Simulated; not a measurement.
Species: neutral argon. Configuration: [Ar] (the NIST ground configuration). Method: scalar-relativistic Kohn-Sham, B86b exchange with PBE correlation, spin-polarised, spherical densities, point nucleus; computed with a radial shooting solver on a logarithmic mesh with Libxc functionals.

Unscreened Slater integrals over Kohn-Sham orbitals (eV). They are taken over the spin-up orbitals.

integral,value
"F0(3p,3p)",14.898
"F2(3p,3p)",7.3344
"F0(3p,3s)",16.055
"G1(3p,3s)",10.460
"F0(3p,2p)",20.638
"F2(3p,2p)",3.3719
"G0(3p,2p)",1.3075
"G2(3p,2p)",1.3161
"F0(3p,2s)",20.391
"G1(3p,2s)",1.0001
"F0(3s,3s)",17.484
"F0(3s,2p)",23.407
"G1(3s,2p)",1.7074
"F0(3s,2s)",23.176
"G0(3s,2s)",1.3687
"F0(2p,2p)",66.216
"F2(2p,2p)",30.803
"F0(2p,2s)",62.196
"G1(2p,2s)",36.637
"F0(2s,2s)",59.545

The run behind this took 0.13 s on one thread (processor not recorded).
